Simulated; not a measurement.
The americium ion Am29+, 66 electrons, occupied as [Kr] 4d10 4f14 5s2 5p4. All-electron calculation, scalar-relativistic Kohn-Sham, PBE, spin-unpolarised, spherical densities, point nucleus. Program: a radial shooting solver on a logarithmic mesh with Libxc functionals.

Unscreened Slater integrals over Kohn-Sham orbitals (hartree).

\begin{tabular}{lr}
integral & value \\ \hline
F0(5p,5p) & 1.4006 \\
F2(5p,5p) & 0.75467 \\
F0(5p,5s) & 1.4578 \\
G1(5p,5s) & 0.96787 \\
F0(5p,4f) & 1.7081 \\
F2(5p,4f) & 0.56649 \\
G2(5p,4f) & 0.17244 \\
G4(5p,4f) & 0.16237 \\
F0(5p,4d) & 1.6993 \\
F2(5p,4d) & 0.58172 \\
G1(5p,4d) & 0.16415 \\
G3(5p,4d) & 0.16804 \\
F0(5s,5s) & 1.5271 \\
F0(5s,4f) & 1.8290 \\
G3(5s,4f) & 0.21397 \\
F0(5s,4d) & 1.8187 \\
G2(5s,4d) & 0.22000 \\
F0(4f,4f) & 2.7934 \\
F2(4f,4f) & 1.4576 \\
F4(4f,4f) & 0.94544 \\
F6(4f,4f) & 0.68980 \\
F0(4f,4d) & 2.7125 \\
F2(4f,4d) & 1.3527 \\
F4(4f,4d) & 0.87798 \\
G1(4f,4d) & 1.4575 \\
G3(4f,4d) & 0.97945 \\
G5(4f,4d) & 0.71173 \\
F0(4d,4d) & 2.6769 \\
F2(4d,4d) & 1.3658 \\
F4(4d,4d) & 0.92405 \\
\end{tabular}

Derived for the open shells (J is the average intra-shell exchange parameter used in DFT+U). 5p: J = F2/5 = 0.1509 hartree.

Run time: the run behind this took 0.21 s of wall time on one thread (processor not recorded).
